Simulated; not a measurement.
The numbers below are computed, except where a source is named.
Species: Tc4+. Configuration: [Kr] 4d3.

Code: a radial shooting solver on a logarithmic mesh with Libxc functionals. Model: Dirac Kohn-Sham, PBE, spin-unpolarised, spherical densities, finite nucleus; open shells fill j = l - 1/2 first; Fermi nuclear charge, rms radius 4.4112 fm.

Energy parts (eV):
| part | energy |
|---|---|
| total | -116540.573 |
| kinetic | 121061.416 |
| electron-nucleus | -279795.208 |
| Hartree | 45651.045 |
| exchange-correlation | -3457.826 |

Orbitals (lengths in bohr, moments of r in powers of bohr):
orbital	occ.	eigenvalue (eV)	<r^2>	<r>	small-component weight
1s1/2	2	-20904.96	0.001586	0.03428	2.46e-02
2s1/2	2	-3022.826	0.02632	0.1493	5.07e-03
2p1/2	2	-2791.113	0.01983	0.1271	5.08e-03
2p3/2	4	-2672.864	0.02119	0.1318	4.91e-03
3s1/2	2	-565.5440	0.1974	0.4151	1.37e-03
3p1/2	2	-476.5066	0.1947	0.4089	1.32e-03
3p3/2	4	-456.7167	0.2047	0.4195	1.27e-03
3d3/2	4	-299.2781	0.1889	0.3967	1.16e-03
3d5/2	6	-295.4717	0.1921	0.4002	1.14e-03
4s1/2	2	-119.0189	1.231	1.044	3.28e-04
4p1/2	2	-92.5371	1.439	1.124	2.84e-04
4p3/2	4	-89.4354	1.507	1.150	2.73e-04
4d3/2	3	-49.2697	2.397	1.435	1.78e-04
4d5/2	0	-48.8824	2.431	1.445	1.76e-04

The highest occupied level is 4d3/2 at -49.270 eV. The density falls to 0.001 e/bohr^3 at r = 3.03 bohr. Summed over all electrons, <r^2> = 22.25 bohr^2, which gives a Langevin (diamagnetic) susceptibility term of -17.6 x 10^-6 cm^3/mol.

The calculation behind this needed 0.09 s of wall time on one thread of Arm Neoverse V2. The host was shared, so the time is rough.
